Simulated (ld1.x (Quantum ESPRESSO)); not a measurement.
# Cu: excitation energies, all-electron against RRKJ

Cu, norm-conserving RRKJ (Kleinman–Bylander form), made with ld1.x (Quantum ESPRESSO) 7.5 (PBE, non-relativistic). Core [Ne] 3s2, reference 3p6 3d10 4s1 4p0. Waves: 4s (bound): rc 2.35 bohr; 3d (bound): rc 1.40 bohr; 3p (bound): rc 1.00 bohr. Local part: the p channel. Core correction: none. rho0 = 0.01.

Energies are relative to the spin-unpolarised reference configuration 3p6 3d10 4s1 4p0; without spin polarisation the order of configurations can differ from experiment. Not all tests gave a result: 1 of 7 tests not solved or not reliable. Left out of the table: 3p6 3d10 4s0.5 4p0 (solver errors, printed error -1107 eV).

| valence configuration | charge | ΔE all-electron (eV) | error AE − PS (meV) |
| --- | --- | --- | --- |
| 3p6 3d10 4s0 4p0 | +1 | 7.912 | +2.9 |
| 3p6 3d9 4s0 4p0 | +2 | 29.396 | -17 |
| 3p6 3d8 4s0 4p0 | +3 | 68.685 | -19 |
| 3p5 3d10 4s1 4p0 | +1 | 78.565 | -248 |
| 3p6 3d10 4s0 4p1 | 0 | 3.943 | +11 |
| 3p6 3d9 4s2 4p0 | 0 | 2.400 | +10 |

Levels in the configuration 3p6 3d10 4s0 4p1:

| level | all-electron (eV) | pseudo (eV) |
| --- | --- | --- |
| 3p | -73.206 | -73.151 |
| 3d | -7.286 | -7.276 |
| 4p | -1.699 | -1.702 |

ld1.x printed “convergence not achieved” for 2 of the counted tests; their residual had stalled under 1e-8, short of the target of 1e-14.

Note: ghost state, extra bound levels that the all-electron valence spectrum of the same l lacks: s at -86.6 eV. A true bound ghost makes a file unfit for plane-wave use.

Timing: the calculation behind this took 2.5 s (wall time) on one thread (processor not recorded).
